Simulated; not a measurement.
The numbers below are computed, except where a source is named.
Task: All-electron atom: Sg+ in [Rn] 5f14 6d3 7s2. Code: a radial shooting solver on a logarithmic mesh with Libxc functionals. Model: scalar-relativistic Kohn-Sham, r2SCAN, spin-polarised, spherical densities, finite nucleus; open shells are filled with parallel spins first (spin-orbit coupling, left out, can overturn this in heavy ions); meta-GGA in the generalised Kohn-Sham scheme; Fermi nuclear charge, rms radius 5.97 fm (estimated from 0.836 A^(1/3) + 0.57 fm). Some entries of the table are withheld. Estimate them.

orbital  occ.  eigenvalue (eV)  <r> (bohr)  <1/r> (bohr^-1)
1s down     1        -165879.5     0.01087            163.2
1s up       1        -165879.5     0.01087            163.2
2s up       1        -32929.79     0.04557            38.59
2s down     1        -32929.69     0.04557            38.59
2p up       3        -25665.25     0.04465            29.10
2p down     3        -25665.16     0.04465            29.10
3s up       1        -8705.879      0.1183            13.95
3s down     1        -8705.877      0.1183            13.95
3p up       3        -6745.071      0.1262            11.36
3p down     3        -6745.066      0.1262            11.36
3d up       5        -5407.155      0.1160            10.31
3d down     5        -5407.106      0.1160            10.31
4s up       1        -2417.760      0.2529            6.107
4s down     1        -2417.703      0.2529            6.107
4p up       3        -1780.187      0.2792            5.123
4p down     3        -1780.149      0.2792            5.123
4d up       5        -1267.914      0.2884            4.600
4d down     5        -1267.858      0.2884            4.600
4f up       7        -771.2973      0.2763            4.249
4f down     7        -771.2401      0.2763            4.249
5s up       1        -594.2271      0.5077            2.846
5s down     1        -594.0397      0.5077            2.846
5p up       3        -387.4443      0.5803            2.381
5p down     3        -387.3030      0.5804            2.380
5d up       5        -206.1571      0.6620            2.020
5d down     5        -206.0531      0.6620            2.019
6s up       1        -101.6848       1.087            1.238
6s down     1        -100.9797       1.080            1.248
6p up       3         -51.2523       1.375           0.9449
6p down     3         -49.4796       1.357           0.9600
5f up       7         -39.6309      0.8636            1.520
5f down     7         -39.2752      0.8569            1.528
7s up       1         -15.1332         (1)           0.4631
7s down     1         -13.3280         (2)           0.4342
6d up       3         -12.8617         (3)           0.6014
6d down     0         -10.3951         (4)           0.5913
7p up       0          -6.7966         (5)           0.3266
7p down     0          -5.9306         (6)           0.3231

Result: 
(1) 7s up <r> (bohr): 2.735
(2) 7s down <r> (bohr): 2.885
(3) 6d up <r> (bohr): 2.122
(4) 6d down <r> (bohr): 2.187
(5) 7p up <r> (bohr): 3.843
(6) 7p down <r> (bohr): 3.806

Cost: the calculation behind this took 0.28 s (wall time) on one thread (processor not recorded).
